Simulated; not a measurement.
Effect of the nuclear size on the francium ion Fr48+, [Kr] 4d3. All-electron calculation, Dirac Kohn-Sham, relativistic LDA (MacDonald-Vosko exchange, VWN5 correlation), spin-unpolarised, spherical densities, finite nucleus; open shells are shared between the two j in proportion to 2j + 1; Fermi nuclear charge, rms radius 5.6951 fm. Program: a radial shooting solver on a logarithmic mesh with Libxc functionals. The rms radius is varied about that value; shifts are against it.

rms radius (fm),total energy shift (eV),density at nucleus (e/bohr^3),1s1/2 shift (meV),2s1/2 shift (meV),4s1/2 shift (meV),4p1/2 shift (meV),4d5/2 shift (meV),5s1/2 (empty) shift (meV),5p1/2 (empty) shift (meV)
5.0174,-48.9,4.282e+06,-19100,-3050,-236,-12.0,9.73,-102,-5.73
5.2395,-33.2,4.191e+06,-13000,-2070,-160,-8.17,6.61,-69.0,-3.89
5.6951,0,4.021e+06,0.000,0.000,0.000,0.000,0.000,0.000,0.000
6.0824,29.3,3.892e+06,11400,1830,141,7.24,-5.83,60.9,3.45
6.4241,56.0,3.788e+06,21900,3490,270,13.8,-11.1,116,6.60

Slopes of the eigenvalues against <r^2> in GHz/fm^2, as finite differences over the two radii next to the reference (eigenvalue slopes, not the field-shift constants of lines): 1s1/2 619000, 2s1/2 98900, 4s1/2 7630, 4p1/2 390, 4d5/2 -315, 5s1/2 (empty) 3290, 5p1/2 (empty) 186.

Time and hardware: 5 timed runs behind this took 0.11 s of wall time each, on one thread (processor not recorded).
